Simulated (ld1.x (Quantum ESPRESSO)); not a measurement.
## radium (Ra), TM: configuration errors across variants

ld1.x (Quantum ESPRESSO) 7.5 input, shortened:

```
&input
   title='Ra', zed=88., rel=1, dft='PZ', iswitch=3,
   config='[Rn] 5f-2 6d0 7s1.5 7p0.5'
 /
 &inputp
   pseudotype=2, tm=.true., lloc=2,
   nlcc=.true., new_core_ps=.true., rcore=2.40
 /
4
7S  1  0   1.50   0.00  4.20  4.20  0.0
7P  2  1   0.50   0.00  4.05  4.05  0.0
5F  4  3  -2.00   0.20  3.30  3.30  0.0
6D  3  2   0.00   0.00  2.95  2.95  0.0
 &test
   configts(1)='6d0 7s1.5 7p0.5'
 /
```

All-electron excitation energies from the reference (eV): (1) 6d0 7s1.5 7p0 1.055; (2) 6d0 7s0 7p1 7.631; (3) 6d0 7s1 7p1 1.245; (4) 6d0 7s0 7p2 3.877; (5) 6d1 7s0 7p0 6.125; (6) 6d0 7s1.5 7p0.5 spin -0.073; (7) 6d0 7s1 7p0 spin 4.309.

Spin tests fill each open shell by Hund’s rule, majority spin first.

Tests that are not counted but printed errors over 1 eV. “base”: 6d0 7s2 7p0 (solver errors, printed error -9.2 eV); 6d0 7s1 7p0 (solver errors, printed error -1.4 eV). “wave 6d (bound): rc 2.95 bohr becomes 6d (bound): rc 4.10 bohr”: 6d0 7s1 7p0 (solver errors, printed error -2.1 eV). “wave 5f channel at 0.2 Ry: rc 3.30 bohr becomes 5f channel at 0.96 Ry: rc 3.30 bohr”: 6d0 7s2 7p0 (solver errors, printed error -9.2 eV); 6d0 7s1 7p0 (solver errors, printed error -1.4 eV). “wave 7s (bound): rc 4.20 bohr becomes 7s (bound): rc 2.78 bohr”: 6d0 7s1 7p0 (solver errors, printed error -1.8 eV); 6d0 7s1 7p1 (solver errors, printed error -7.3 eV). “core correction Bessel-smoothed model core inside 1.62 bohr”: 6d0 7s2 7p0 (solver errors, printed error -9.2 eV); 6d0 7s1 7p0 (solver errors, printed error -1.4 eV).

6 further variants failed, have other tests or another functional or relativity, and are left out.

A true bound ghost makes a file unfit for plane-wave use even where its test errors are small: the radial tests pick states by their node count and pass the ghost by. Where a test does run into it, the solver fails or the error is huge.

Errors AE − PS in meV (a dash: test not solved or not reliable):

| change | (1) | (2) | (3) | (4) | (5) | (6) | (7) | bound ghosts |
| --- | --- | --- | --- | --- | --- | --- | --- | --- |
| base | +1.5 | +120 | +2.5 | +23 | -25 | +1.2 | +14 | s |
| local potential the p channel | -0.9 | +14 | -1.7 | -5.7 | -25 | +0.1 | -11 | s |
| wave 6d (bound): rc 2.95 bohr becomes 6d (bound): rc 4.10 bohr | -1.5 | +153 | -0.2 | +32 | -26 | 0.0 | – | s |
| wave 5f channel at 0.2 Ry: rc 3.30 bohr becomes 5f channel at 0.96 Ry: rc 3.30 bohr | +1.5 | +120 | +2.5 | +23 | -25 | +1.2 | +14 | f, s |
| wave 7s (bound): rc 4.20 bohr becomes 7s (bound): rc 2.78 bohr | +0.2 | +130 | – | +19 | -26 | +3.7 | +18 | s |
| core correction Bessel-smoothed model core inside 1.62 bohr | +1.5 | +120 | +2.5 | +23 | -25 | +1.2 | +14 | s |

(1) Give the same row for: all radii but the core radius scaled by about 1.31 (s 5.52, p 5.32, d 3.88, f 4.34 bohr).

## Answers

(1) -1.9, +47, -9.7, -40, -16, -1.1, -27; bound ghosts: s. Not counted: 6d0 7s2 7p0 (solver errors, printed error -9.5 eV); 6d0 7s1 7p0 (solver errors, printed error -2.4 eV).

Cost: 7 timed runs behind this took 2.6 to 2.7 s of wall time each (median 2.7 s), on one thread (processor not recorded).
